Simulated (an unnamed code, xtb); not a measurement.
**C5H5NOSi: 9 structures ranked**

9 gas-phase structures of C5H5NOSi, from a drawn sample of its isomers (lower ones may exist). Each was relaxed with GFN2-xTB:

A. `N#CC1=C[SiH2]C=C1O`, a singlet
B. `N#CC1=CC=C(O)[SiH2]1`, a singlet
C. `N#CC1=C(O)C=C[SiH2]1`, a singlet
D. `N#CC1=CC=C[Si@@H]1O`, a singlet
E. `N#CC1=C[SiH2]C(O)=C1`, a singlet
F. `N#C[Si]1(O)C=CC=C1`, a singlet
G. `N#C[Si@@H]1C=CC(O)=C1`, a singlet
H. `N#CC1=C[Si@@H](O)C=C1`, a singlet
I. `N#CC1=C(O)[SiH2]C=C1`, a singlet

Question: Which do you expect lowest at r2SCAN-D4/def2-SVP, and how would the others follow?

Answer: Calculated order at r2SCAN-D4/def2-SVP: F (0.000), D (0.227), H (0.331), C (0.990), G (1.014), A (1.359), B (1.365), I (1.397), E (1.586) eV. Less than 1 kcal/mol parts C and G; A and B; B and I, so the order within those pairs means little.

Energies above the lowest of each column, in eV; the last columns are at PBE0-D3(BJ)/def2-SVP geometries and were run for some of them only (a dash: not run or not comparable):

| structure | GFN2-xTB | HF/STO-3G | r2SCAN-D4/def2-SVP | PBE0-D3(BJ)/def2-SVP | CCSD(T)/def2-SVP + ΔMP2/def2-TZVPP |
| --- | --- | --- | --- | --- | --- |
| F | 0.827 | 0.000 | 0.000 | 0.000 | 0.000 |
| D | 0.000 | 0.533 | 0.227 | 0.187 | 0.391 |
| H | 0.135 | 0.538 | 0.331 | 0.317 | 0.462 |
| C | 0.851 | 0.632 | 0.990 | 0.991 | 1.643 |
| G | 1.677 | 0.306 | 1.014 | 1.006 | 1.399 |
| A | 1.153 | 0.873 | 1.359 | – | – |
| B | 0.979 | 0.791 | 1.365 | – | – |
| I | 1.088 | 0.792 | 1.397 | – | – |
| E | 1.180 | 0.924 | 1.586 | – | – |

CCSD(T)/def2-SVP + ΔMP2/def2-TZVPP puts F lowest of those it was run on; GFN2-xTB picks D. CCSD(T)/def2-SVP + ΔMP2/def2-TZVPP orders those it was run on as F (0.000), D (0.391), H (0.462), G (1.399), C (1.643) eV. Some further structures that were screened fall inside this span and aren't listed. Flexible structures stand in one conformer each, not always the lowest. Frequencies (GFN2-xTB) were run for C, D, F, G, H alone. The ΔMP2 step shifts differences by up to 0.388 eV, which makes them less sure. ΔMP2 is the change of the MP2 energy from the smaller to the larger basis.

Over these structures GFN2-xTB departs from r2SCAN-D4/def2-SVP by 0.350 eV on average once a common shift is removed. The r2SCAN-D4/def2-SVP energy: about 2 s on a shared host (unnamed code).

Hardware used for the timed runs behind this: 2 threads of Intel Xeon 6975P-C (Granite Rapids). The machines were shared, and the unnamed code was a development build.
